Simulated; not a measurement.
Reaction (isomerisation): `[CH3][Al]1[CH2][SnH2]1` → `[AlH2]/[CH]=[CH]/[SnH3]`

Program: an electronic-structure code. Geometries: PBE0-D4/def2-TZVP. ΔE: electronic, gas phase. CCSD(T)/CBS is the MP2 limit (def2-TZVPP, def2-QZVPP) plus CCSD(T) − MP2 in def2-TZVPP, frozen cores. Functionals use def2-TZVPP. B3LYP here is the variant with VWN-RPA as its local correlation; programs differ in this. Elements past krypton have def2 core potentials. For Sn outer-core shells are correlated without core-valence functions, which leaves a few kJ/mol of doubt a bond.

```tsv
level	ΔE (eV)
PBE-D4	1.02
B3LYP-D4	0.71
MP2/def2-TZVPP	0.86
CCSD/CBS(def2)	0.79
```

Task: What does CCSD(T)/CBS give? (Best estimate.)

Result: The calculation gave: +0.83 eV. The listed levels differ from it by 0.19, -0.12, 0.03, -0.04 eV.

Largest T1 diagnostic among the species: 0.013.

In def2-TZVPP, CCSD(T) changes the Hartree–Fock value by +0.43 eV (the triples alone add +0.04 eV) and MP2 changes it by +0.58 eV. The D4 term adds −0.04 eV with B3LYP and −0.02 eV with PBE0; it sums over pairs of atoms, weighted by their polarisabilities, and B3LYP, whose exchange is more repulsive, gets the larger term.

CCSD(T)/CBS has its own doubt, a few kJ/mol and more with outer-core shells, so smaller differences from it don't rank the levels.

Wall-clock times of runs on species here (11 atoms): PBE-D4/def2-TZVPP single point (2 runs), 1.4 to 3 s each; B3LYP-D4/def2-TZVPP single point (2 runs), 2.8 to 6 s each; PBE0-D4/def2-TZVP relaxation (2 runs), 15 to 37 s each; CCSD(T)/def2-TZVPP single point (2 runs), 38 s to 3.4 min each. They ran on 4 threads of Arm Neoverse V1 or Intel Xeon 6975P-C. The hosts were shared, and the program was a development build.
